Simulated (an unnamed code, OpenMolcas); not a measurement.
**CH8BNSi (SMILES BN(C)[SiH3]): methods side by side**

CH8BNSi: 12 atoms, total charge 0, spin state singlet. As SMILES, `BN(C)[SiH3]`. The shape is that of a PBE0-D4/def2-TZVP optimisation.

```jsonl
{"atom": "B", "x (Å)": "0.8898", "y (Å)": "0.8336", "z (Å)": "1.1042"}
{"atom": "N", "x (Å)": "0.0708", "y (Å)": "0.1363", "z (Å)": "0.2150"}
{"atom": "C", "x (Å)": "-1.3626", "y (Å)": "-0.0095", "z (Å)": "0.4406"}
{"atom": "Si", "x (Å)": "0.6929", "y (Å)": "-0.6178", "z (Å)": "-1.2373"}
{"atom": "H", "x (Å)": "2.0610", "y (Å)": "0.9241", "z (Å)": "0.8727"}
{"atom": "H", "x (Å)": "0.4048", "y (Å)": "1.3288", "z (Å)": "2.0834"}
{"atom": "H", "x (Å)": "-1.6434", "y (Å)": "0.4944", "z (Å)": "1.3654"}
{"atom": "H", "x (Å)": "-1.9380", "y (Å)": "0.4280", "z (Å)": "-0.3816"}
{"atom": "H", "x (Å)": "-1.6441", "y (Å)": "-1.0645", "z (Å)": "0.5209"}
{"atom": "H", "x (Å)": "0.3976", "y (Å)": "-2.0761", "z (Å)": "-1.2005"}
{"atom": "H", "x (Å)": "2.1502", "y (Å)": "-0.3832", "z (Å)": "-1.3249"}
{"atom": "H", "x (Å)": "-0.0022", "y (Å)": "-0.0492", "z (Å)": "-2.4241"}
```

Quantity: the vertical energy of the triplet above the singlet, in eV. The values are calculated.

```csv
level,kind,program,value (eV)
SVWN5/6-31G* (spherical functions),LDA,unnamed code,5.80
PBE/6-31G* (spherical functions),GGA,OpenMolcas,5.71
r2SCAN/6-31G* (spherical functions),meta-GGA,unnamed code,5.69
PBE0/6-31G* (spherical functions),global hybrid,OpenMolcas,5.85
CAM-B3LYP/6-31G* (spherical functions),range-separated hybrid,unnamed code,6.02
PBE-QIDH/6-31G* (spherical functions),double hybrid,unnamed code,6.05
MP2/6-31G* (spherical functions),perturbation theory,unnamed code,6.39
BCCD(T)/6-31G* (spherical functions),coupled cluster or CI,unnamed code,6.11
```

The values span 5.69 to 6.39 eV. A triplet this far above the singlet is often a Rydberg-like or dissociative state; sets without diffuse functions put Rydberg states too high.

Wall times with 12 atoms in the input: unnamed code (12 runs), 2.5 to 62 s each on one thread of Arm Neoverse V1. The times give a sense of scale. The hosts were shared with other jobs. The unnamed code was a development build.
